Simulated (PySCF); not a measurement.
PySCF was given this input:
```python
from pyscf import gto, scf

mol = gto.Mole()
mol.atom = '''
    C     0.052544   -0.574335   -0.017338
    C     0.036991    0.712736    0.021975
    H    -0.843871   -1.201497   -0.040558
    H     2.818889   -2.270177   -0.056793
    H    -0.667997    1.510703    0.043223
'''
mol.basis = 'sto-3g'
mol.charge = 0
mol.spin = 1
mol.verbose = 3
mol.build()

mf = scf.UHF(mol)
mf.kernel()
mo_i, mo_e, stable_i, stable_e = mf.stability(internal=True, external=True, return_status=True, nroots=6, tol=1e-6)
print('internally stable:', stable_i, ' externally stable:', stable_e)
if not stable_i:
    umf = mf.copy()
    umf.scf_summary = {}
    umf.kernel(umf.make_rdm1(mo_i, mf.mo_occ))
```

**Question.** What does the first SCF of this run, before the stability analysis, give for the total energy, HOMO energy, Mulliken (on the basis functions themselves) charges in atom order, <S^2>, number of basis functions, dipole moment?

**Answer.** 
```
Property                                                                                                   Result
------------------------------------------------------------------  ---------------------------------------------
total energy                                                                                        -76.210214 Ha
HOMO energy                                                                                              -8.12 eV
Mulliken (on the basis functions themselves) charges in atom order  C1 -0.13, C2 -0.11, H3 0.12, H4 0.00, H5 0.12
<S^2>                                                                                                       0.750
number of basis functions                                                                                      13
dipole moment                                                                                              1.11 D
```

These values belong to the state on which the first SCF converged, which isn't the lowest: the stability analysis finds an internal instability, and following it leads to a UHF state at -76.275194 Ha with <S^2> = 1.947.
